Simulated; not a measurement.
input.yaml

```yaml
crystal:
  periodic: [false, false, false]
  atoms:
    - { symbol: Ta, position_ang: [0.0, 0.0, 0.0] }
    - { symbol: O, position_ang: [2.37, 0.0, 0.0] }
    - { symbol: H, position_ang: [2.7071, -0.5308, 0.7903] }
    - { symbol: F, position_ang: [0.0, 0.0, 1.93] }
    - { symbol: Cl, position_ang: [0.0, 0.0, -2.47] }
    - { symbol: Cl, position_ang: [-1.235, 2.139, 0.0] }
    - { symbol: Cl, position_ang: [-1.235, -2.139, 0.0] }
    - { symbol: Si, position_ang: [0.9018, -2.3621, -1.3367] }
    - { symbol: H, position_ang: [0.5766, -3.5337, -0.5285] }
    - { symbol: H, position_ang: [0.2427, -2.4692, -2.635] }
    - { symbol: H, position_ang: [2.3472, -2.291, -1.5299] }
    - { symbol: H, position_ang: [2.1509, -1.174, -0.6643] }
basis:
  gaussian: { orbitals: def2-SVP }
hamiltonian:
  xc: hf
relax:
  f_tol: 0.15
  max_steps: 25
  restrain:
    - { distance: [0, 7], at: 3.76, k: 30.0 }
    - { distance: [11, 1], at: 2.21, k: 30.0 }
    - { distance: [0, 1], at: 2.02, k: 30.0 }
    - { distance: [11, 7], at: 1.46, k: 30.0 }
```

Command:

```bash
$ dft run input.yaml --threads 4 --pin off --max-ram 5120MiB --backend cpu --events-out ev --progress --plain --runs-dir out
```

Hardware: 4 threads of Arm Neoverse V2, with other jobs on the host.

Task: Roughly how long does this run take, and how much memory?

Result: 46 s, with a peak of 0.52 GiB, for 15 ionic steps.
